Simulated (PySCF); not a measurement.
**Removal energies of Mt⁹⁹⁺ from EOM-IP-GCCSD**

Reference: closed-shell Mt⁹⁹⁺, [Ne]; one electron is removed. Calculated with PySCF 2.14, two-component X2C-1e with screened spin-orbit coupling, an uncontracted even-tempered set (16 s from 28 bohr⁻², ratio 2.6; 14 p from 36 bohr⁻², ratio 2.6; 6 d from 37 bohr⁻², ratio 2.8; 3 f from 740 bohr⁻², ratio 2.8); frozen 1s2; the 42 highest virtual spinors dropped; of the others 52 kept and the rest restored at second order. No Breit or QED terms. Binding energies in eV.

```
level  Koopmans  second order  EOM-CCSD
2s1/2   47137.4       47132.4   47132.4
2p1/2   46244.5       46239.1   46239.2
2p3/2   36724.4       36722.8   36722.8
```

For comparison, the ionisation energy of Mt⁹⁹⁺ is 36700 ± 500 eV (theoretical estimate listed by NIST; NIST Atomic Spectra Database, ionization energies).
